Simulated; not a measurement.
The numbers below are computed, except where a source is named.
Species: the potassium ion K4+. Configuration: [Ne] 3s2 3p3. Code: a radial shooting solver on a logarithmic mesh with Libxc functionals. Model: scalar-relativistic Kohn-Sham, SCAN, spin-polarised, spherical densities, finite nucleus; open shells are filled with parallel spins first; meta-GGA in the generalised Kohn-Sham scheme; Fermi nuclear charge, rms radius 3.4349 fm.

Radial electron density D(r) = 4 pi r^2 rho(r):

```
   r/bohr * D(r) (the largest magnitude, 22.7, reaches the edge; | marks zero)
 0.007543 |     *
 0.008505 |       *
 0.009589 |        *
  0.01073 |          *
  0.01209 |            *
  0.01353 |               *
  0.01525 |                  *
   0.0172 |                     *
  0.01923 |                        *
  0.02169 |                            *
  0.02426 |                                *
  0.02735 |                                    *
  0.03083 |                                         *
  0.03449 |                                            *
  0.03889 |                                                *
  0.04349 |                                                  *
  0.04904 |                                                    *
  0.05529 |                                                     *
  0.06185 |                                                    *
  0.06973 |                                                   *
  0.07799 |                                                *
  0.08794 |                                             *
  0.09915 |                                         *
   0.1109 |                                       *
    0.125 |                                     *
    0.141 |                                     *
   0.1577 |                                       *
   0.1778 |                                           *
   0.1989 |                                               *
   0.2242 |                                                   *
   0.2528 |                                                      *
   0.2828 |                                                      *
   0.3188 |                                                   *
   0.3566 |                                              *
   0.4021 |                                       *
   0.4533 |                              *
   0.5071 |                      *
   0.5717 |                *
   0.6395 |            *
    0.721 |          *
   0.8129 |           *
   0.9093 |           *
    1.025 |            *
    1.147 |           *
    1.293 |         *
    1.458 |       *
     1.63 |     *
    1.838 |  *
    2.056 | *
    2.318 |*
    2.614 *
    2.924 *
    3.297 *
    3.687 *
    4.157 *
```

D(r) has 3 maxima, at r = 0.0553, 0.272, 1.02 bohr, and minima at 0.131, 0.750 bohr, inside which lie 2.16, 10.39 electrons.

Time and hardware: the calculation behind this took 0.89 s of wall time on one thread (processor not recorded).
